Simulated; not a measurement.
Consider the ligand exchange at a Ge–C bond: `OC[CH2][GeH3]` + HCl → `[Cl][GeH3]` + ethanol.

Computed with an electronic-structure code on PBE0-D4/def2-TZVP structures; ΔE is electronic, products minus reactants. CCSD(T)/CBS adds triple-zeta CCSD(T) − MP2 to the extrapolated MP2 energy (def2 sets, frozen cores). This one scheme is used for every species. Functionals use def2-TZVPP. B3LYP here is the variant with VWN-RPA as its local correlation; programs differ in this. For Ge outer-core shells are correlated without core-valence functions, which leaves a few kJ/mol of doubt a bond. Scalar relativity is left out up to krypton. Each species was taken in one conformer, which may not be the lowest.

```tsv
level	ΔE (eV)
r2SCAN-D4	-0.96
B3LYP-D4	-0.97
CCSD/def2-TZVPP	-0.89
CCSD/CBS(def2)	-0.89
```

Task: What does CCSD(T)/CBS give? (Estimate.)

Result: Computed: -0.86 eV. The listed levels differ from it by -0.10, -0.11, -0.03, -0.03 eV.

Largest T1 diagnostic among the species: 0.011.

In def2-TZVPP, CCSD(T) changes the Hartree–Fock value by +0.30 eV (the triples alone add +0.02 eV) and MP2 changes it by +0.29 eV. The D4 term adds +0.05 eV with B3LYP and +0.03 eV with PBE0; it sums over pairs of atoms, weighted by their polarisabilities, and B3LYP, whose exchange is more repulsive, gets the larger term.

CCSD(T)/CBS has its own doubt, a few kJ/mol and more with outer-core shells, so smaller differences from it don't rank the levels.

Wall-clock times of runs on species here (2 to 12 atoms): PBE0-D4/def2-TZVPP single point (4 runs), 0.2 to 3.3 s each; r2SCAN-D4/def2-TZVPP single point (4 runs), 0.6 to 6 s each; PBE0-D4/def2-TZVP relaxation (4 runs), 0.65 to 24 s each; CCSD(T)/def2-TZVPP single point (4 runs), 0.25 s to 4.1 min each. They ran on 2 to 4 threads of Arm Neoverse V1 (where recorded). Some hosts were shared, so the times are rough. The program was a development build.
